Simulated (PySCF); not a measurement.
**Ionisation energy of Fr⁵⁰⁺ by level of theory**

Fr⁵⁰⁺ [Kr] 4d1 (2D) → Fr⁵¹⁺ [Kr] (1S), as a difference of total energies. Calculation: PySCF 2.14, in an even-tempered Gaussian basis (18 s from 6.4 bohr⁻², ratio 2.5; 14 p from 8.3 bohr⁻², ratio 2.5; 8 d from 8.3 bohr⁻², ratio 2.5; 4 f from 34 bohr⁻², ratio 2.7; 3 g from 51 bohr⁻², ratio 2.7); the spin-free X2C one-electron Hamiltonian (Gaussian nucleus). Correlated levels: outer shells: [Ar] 3d10 frozen; virtual orbitals above 40 to 60 times the deepest correlated orbital energy dropped. The calculations carry no spin-orbit coupling.

```
                method  ionisation energy (eV)
                   UHF                  2747.9
                  PBE0                  2750.7
                r2SCAN                  2750.1
    MP2 (outer shells)                  2747.7
SCS-MP2 (outer shells)                  2747.7
```

Task: Estimate what PBE gives.

Result: 2751.1 eV, closest to PBE0 among the rows shown.

Task: Estimate what LDA gives.

Result: 2750.8 eV, closest to PBE0 among the rows shown.

A first-order spin-orbit estimate (lowest level to lowest level, LS coupling) adds 26.739 eV.

Breit and QED terms and the two-electron picture change are absent.

First order in ζ underestimates the shift of j = l − 1/2 levels at high Z.

For comparison: 2774 ± 4 eV (theoretical estimate listed by NIST; NIST Atomic Spectra Database, ionization energies).
